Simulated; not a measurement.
One start relaxed at several levels (unnamed code in def2-TZVP; the program runs unrestricted): CoO, multiplicity 6.

```xyz
2

Co     0.0230    -0.0384    -0.8788
O     -0.0230     0.0384     0.8788
```
Charge 0, spin multiplicity 6.

Bonds are judged by distance (1.2 times the sum of covalent radii, 1.32 for bridging hydrogen, 1.5 where pieces are held stiffly; atoms across a flat four-ring of two O, N, S or halogen bridges, and doubly bridged s-block atoms, are not joined).

The multiplicity alone is fixed; the levels may sit in different spatial states. CCSD(T) was run as well and is left out as doubtful (T1 = 0.069).

```csv
level,first stationary point,lowering from it (kcal/mol),final structure,point group,Co–O bonds (Å),lowest mode (cm⁻¹),"rough cost (core-s, shared machine)"
PBE,minimum,0.0,same bonds,C∞v,1.667,797,20
r2SCAN,minimum,0.0,same bonds,C∞v,1.650,832,30
B3LYP (VWN5),minimum,0.0,same bonds,C∞v,1.661,792,30
PBE0,minimum,0.0,same bonds,C∞v,?,?,30
```

Problem. Estimate the withheld PBE0 entries.

Solution. 
- PBE0, Co–O bonds (Å): 1.642
- PBE0, lowest mode (cm⁻¹): 827

PBE: At this level the state lies 22.0 kcal/mol above the end found at multiplicity 4.
PBE, r2SCAN: At the end point <S²> = 8.76.
r2SCAN: At this level the state lies 13.7 kcal/mol above the end found at multiplicity 4.
B3LYP (VWN5): At this level the state lies 19.7 kcal/mol above the end found at multiplicity 4.
B3LYP (VWN5), PBE0: At the end point <S²> = 8.77.
PBE0: At this level the state lies 15.2 kcal/mol above the end found at multiplicity 4.
